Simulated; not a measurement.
Species: Cf22+. Configuration: [Xe] 4f14 5d8.

All-electron calculation, non-relativistic Kohn-Sham, LDA (Slater exchange, Perdew-Wang correlation), spin-unpolarised, spherical densities, point nucleus; relativity is left out, which matters for an element this heavy. Program: a radial shooting solver on a logarithmic mesh with Libxc functionals.

Energy parts (eV):
| part | energy |
|---|---|
| total | -806685.40 |
| kinetic | 806501.50 |
| electron-nucleus | -1874780.34 |
| Hartree | 273871.36 |
| exchange-correlation | -12277.91 |

Orbitals (lengths in bohr, moments of r in powers of bohr):
orbital  occ.  eigenvalue (eV)  <1/r>      <r>
1s          2        -114996.8  97.40  0.01543
2s          2        -20628.31  23.16  0.06442
2p          6        -20021.55  23.22  0.05427
3s          2        -5684.655  9.176   0.1595
3p          6        -5383.099  9.147   0.1510
3d         10        -4818.027  9.106   0.1305
4s          2        -1844.669  4.222   0.3357
4p          6        -1702.119  4.153   0.3338
4d         10        -1435.164  4.017   0.3271
4f         14        -1063.445  3.812   0.3080
5s          2        -762.1166  2.097   0.6537
5p          6        -701.7351  2.028   0.6698
5d          8        -592.6520  1.885   0.7054

The highest occupied level is 5d at -592.65 eV. The density falls to 0.001 e/bohr^3 at r = 1.68 bohr.

Time and hardware: the run behind this took 0.11 s of wall time on one thread (processor not recorded).
